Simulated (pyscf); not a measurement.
## Concerted two-bond exchange: H₃C–B(CH₃)–CH₃ (SMILES CB(C)C) → H₃C–BH–CH₂–CH₃ (SMILES CBCC)

Gas phase, singlet surface, charge 0. Bonds broken: C1–B2, C3–H8. Bonds formed: C1–C3, B2–H8. Optimised with ωB97X-D3(BJ)/def2-SVP in PySCF. Correlated levels are frozen-core, on RHF or UHF. ΔMP2 is the change of the MP2 total energy from the triple- to the quadruple-zeta basis.

Transition state (Å):

```xyz
13

C      0.5223     0.2417    -0.4978
B     -0.8684     0.1483     0.4859
C     -1.9290    -0.0281    -0.5667
C     -1.0021     1.2853     1.6177
H      0.6550    -0.5903    -1.2045
H      1.3533     0.2285     0.2230
H      0.5543     1.1945    -1.0475
H     -0.7380    -1.0436     0.8508
H     -1.8377    -0.8373    -1.3063
H     -2.8212     0.6008    -0.7381
H     -1.9052     1.1564     2.2392
H     -0.1388     1.2799     2.3048
H     -1.0520     2.2990     1.1799
```

One imaginary mode, 576i cm⁻¹; descent along it reached the two sides named.

| bond | change | reactant side (Å) | saddle | product side |
|---|---|---|---|---|
| C1–B2 | breaks | 1.580 | 1.706 | 2.504 |
| C3–H8 | breaks | 1.109 | 2.112 | 2.411 |
| C1–C3 | forms | 2.7 | 2.467 | 1.545 |
| B2–H8 | forms | 2.157 | 1.253 | 1.218 |

Electronic energies relative to the reactant's lowest structure found (kcal/mol). That structure keeps one soft imaginary mode, 29i cm⁻¹, so it isn't a strict minimum and its entropy is rough:

```tsv
level	barrier	reaction energy	reverse barrier
ωB97X-D3(BJ)/def2-TZVP	73.3	+13.7	59.7
PBE/def2-TZVP	64.1	+14.3	49.9
r²SCAN/def2-TZVP	68.3	+14.8	53.5
B3LYP-D3(BJ)/def2-TZVP	68.2	+13.9	54.3
PBE0-D3(BJ)/def2-TZVP	70.2	+14.1	56.1
M06-2X/def2-TZVP	72.5	+13.5	59.0
ωB97M-D3(BJ)/def2-TZVP	71.5	+14.1	57.4
HF/def2-TZVP	80.8	+12.8	68.0
MP2/def2-QZVPP	75.5	+14.1	61.3
CCSD/def2-TZVPP	73.8	+13.7	60.2
CCSD(T)/def2-TZVPP	70.7	+13.8	57.0
CCSD(T)/def2-TZVPP + ΔMP2(QZVPP)	71.0	+13.8	57.2
```

With CCSD(T)/def2-TZVPP + ΔMP2(QZVPP) energies and thermal terms (ideal gas, 1 atm, RRHO with modes under 100 cm⁻¹ raised to 100, one conformer, R ln 2 for chiral ones without a mode under 150 cm⁻¹), in kcal/mol:

```json
[
 {"T (K)": "298", "ΔH‡": "68.7", "ΔG‡": "70.4", "ΔH": "+13.9", "ΔG": "+14.7"},
 {"T (K)": "600", "ΔH‡": "68.3", "ΔG‡": "72.2", "ΔH": "+13.5", "ΔG": "+15.6"},
 {"T (K)": "900", "ΔH‡": "67.9", "ΔG‡": "74.2", "ΔH": "+13.4", "ΔG": "+16.7"},
 {"T (K)": "1200", "ΔH‡": "67.5", "ΔG‡": "76.4", "ΔH": "+13.4", "ΔG": "+17.7"}
]
```

This is the saddle that the search found; another between the same sides may lie lower. The CCSD(T) − MP2 part came from the unnamed code, without density fitting, on the same reference.
